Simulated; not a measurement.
Question: The mean radii <r> (bohr) of the occupied orbitals of an atom or ion are listed with their occupations. All-electron calculation, scalar-relativistic Kohn-Sham, LDA (Slater exchange, Perdew-Wang correlation), spin-unpolarised, spherical densities, point nucleus. Program: a radial shooting solver on a logarithmic mesh with Libxc functionals.

| orbital | occ. | <r> |
|---|---|---|
| 1s | 2 | 0.01258 |
| 2s | 2 | 0.05278 |
| 2p | 6 | 0.05001 |
| 3s | 2 | 0.1364 |
| 3p | 6 | 0.1420 |
| 3d | 10 | 0.1295 |
| 4s | 2 | 0.2937 |
| 4p | 6 | 0.3190 |
| 4d | 10 | 0.3300 |
| 4f | 14 | 0.3215 |
| 5s | 2 | 0.6000 |
| 5p | 6 | 0.6790 |
| 5d | 10 | 0.7876 |
| 6s | 2 | 1.312 |
| 6p | 6 | 1.635 |
| 5f | 8 | 1.169 |
| 7s | 1 | 3.197 |

Name the element and its charge.

Answer: Z = 97, berkelium, charge +2: Bk2+ in [Rn] 5f8 7s1. The 1s radius gives Z: for a bare nucleus <r> = (2 gamma + 1)/(2Z) with gamma = sqrt(1 - (Z/c)^2), 0.01244 bohr for Z = 97, and screening makes it slightly larger (0.01258 here). The occupations add up to 95, and the charge is Z minus that.

Run time: the calculation behind this took 0.23 s on one thread (processor not recorded).
